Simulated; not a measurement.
Consider the redistribution: `[SiH3]C[AsH][SiH3]` + `CC[Te]C` → `CC[Te][SiH3]` + `CC[AsH][SiH3]`.

Isolated molecules relaxed with PBE0-D4/def2-TZVP; ΔE leaves out vibrations. CCSD(T)/CBS is the MP2 limit (def2-TZVPP, def2-QZVPP) plus CCSD(T) − MP2 in def2-TZVPP, frozen cores. Functionals use def2-TZVPP. B3LYP here is the variant with VWN-RPA as its local correlation; programs differ in this. def2 core potentials past Kr. For As, Te outer-core shells are correlated without core-valence functions, which leaves a few kJ/mol of doubt a bond. Scalar relativity is left out up to krypton. One conformer a species, not always the lowest.

Task: Is it downhill or uphill in electronic energy at CCSD(T)/CBS, and by how much? (Best estimate.)

Result: Computed: Downhill: ΔE = -46.0 kJ/mol.

Task: What do these levels give: PBE-D4, r2SCAN-D4, B3LYP-D4, B2PLYP, PBE, SCS-MP2/def2-TZVPP, CCSD/def2-TZVPP, CCSD(T)/def2-TZVPP, SCS-MP2/def2-QZVPP, HF/CBS(def2), MP2/CBS(def2), CCSD/CBS(def2)? (An estimate is asked.)

Result: the program gave: PBE-D4 -51.6, r2SCAN-D4 -50.9, B3LYP-D4 -47.6, B2PLYP -47.4, PBE -52.3, SCS-MP2/def2-TZVPP -44.9, CCSD/def2-TZVPP -46.1, CCSD(T)/def2-TZVPP -45.0, SCS-MP2/def2-QZVPP -45.3, HF/CBS(def2) -52.4, MP2/CBS(def2) -47.3, CCSD/CBS(def2) -47.1 kJ/mol.

Largest T1 diagnostic among the species: 0.011.

In def2-TZVPP, CCSD(T) changes the Hartree–Fock value by +8.3 kJ/mol (the triples alone add +1.1 kJ/mol) and MP2 changes it by +7.0 kJ/mol.

Wall-clock times of runs on species here (12 to 13 atoms): PBE-D4/def2-TZVPP single point (4 runs), 1.9 to 4.7 s each; r2SCAN-D4/def2-TZVPP single point (4 runs), 3.8 to 9 s each; PBE0-D4/def2-TZVP relaxation (4 runs), 17 to 89 s each; CCSD(T)/def2-TZVPP single point (4 runs), 3 to 7.5 min each. They ran on 4 threads of Arm Neoverse V1 or Arm Neoverse V2 (where recorded). Some hosts were shared with other jobs. The program was a development build.
